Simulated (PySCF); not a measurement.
# Peak assignment

Geometry (Å), atoms numbered from 1 in this order:
```xyz
12

F     1.187    2.403    0.232
C     0.584    1.207    0.115
C    -0.796    1.141    0.050
C    -1.413   -0.093   -0.071
C    -0.656   -1.251   -0.127
C     0.725   -1.186   -0.061
C     1.344    0.045    0.060
F     2.685    0.109    0.125
H    -1.365    2.055    0.096
H    -2.489   -0.146   -0.121
H    -1.140   -2.210   -0.222
H     1.335   -2.075   -0.102
```

Isolated molecule, one conformer, one averaged value for each set of equivalent atoms, non-relativistic Hamiltonian. GFN2-xTB structure; shieldings: GIAO PBE0/pcSseg-1; PySCF.

Shifts are taken against calculated references (same method and geometry level): 13C, 1H against TMS.

Q: Assign these signals to the numbered atoms. 13C{1H} NMR (computed): δ 160.7, 129.7, 124.5.

A: 
160.7 → C2/C7, aromatic carbon bearing fluorine: σ withdrawal by the attached heteroatom moves it downfield of the ring CH carbons
129.7 → C4/C5, aromatic CH: the aromatic region
124.5 → C3/C6, aromatic CH

Q: Assign these signals to the numbered atoms. 1H NMR (400 MHz, computed): δ 7.50 (m, 2H), 7.36 (m, 2H).

A: 
7.50 → H9/H12, hydrogen on an aromatic CH: it sits in the deshielding region of the aromatic ring current
7.36 → H10/H11, hydrogen on an aromatic CH

Splittings by 19F in the carbon and heteronuclear signals aren't shown, as no couplings were computed. Shifts are as computed. Against solution values, carbons near 30 ppm lie about +3 ppm off and those near 130 ppm about +5 ppm. Of 246 compounds with measured shifts, 49 miss one by over three times the rms of a fit or turn the order of signals round; such compounds aren't used in these exercises. Multiplicities follow the n + 1 count of equivalent neighbours, as no J values were calculated; m marks all less simple cases, F and P coupling included.

Cost: the PBE0/pcSseg-1 NMR shielding run behind this (12 atoms in its input) took 16 s of wall time on one thread (processor not recorded).
